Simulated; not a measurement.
Fr2+, 85 electrons, occupied as [Xe] 4f14 5d10 6s1 6p6 (not the ground configuration). Calculated with a radial shooting solver on a logarithmic mesh with Libxc functionals: scalar-relativistic Kohn-Sham, exchange-only r2SCAN, spin-unpolarised, spherical densities, finite nucleus; meta-GGA in the generalised Kohn-Sham scheme; Fermi nuclear charge, rms radius 5.6951 fm.

Normalised radial functions P(r) = r R(r), r in bohr:

```
   r/bohr * 5d (the largest magnitude, 1.07, reaches the edge; | marks zero)
 0.001289                             *
 0.001775                             *
 0.002445                             *
 0.003367                             *
 0.004637                             *
 0.006385                             *
 0.008723                             *
  0.01201                             *
  0.01654                             |*
  0.02278                             |*
  0.03137                             |  *
  0.04321                             |    *
   0.0595                             |       *
  0.08194                             |         *
   0.1128                             |         *
   0.1554                             |  *
    0.214                    *        |
   0.2947              *              |
   0.4058                     *       |
   0.5589                             |          *
   0.7697                             |                          *
     1.06                             |                          *
    1.448                             |                *
    1.994                             |     *
    2.746                             | *
    3.782                             *
    5.208                             *
    7.172                             *
    9.877                             *
     13.6                             *
```

5d: eigenvalue -75.418 eV, 2 radial nodes at r = 0.169, 0.470 bohr, <r> = 1.03 bohr, 90 % of the charge inside 1.51 bohr.

The run behind this needed 0.17 s (wall time) on one thread of Intel Xeon Platinum 8488C. The host was shared with other jobs.
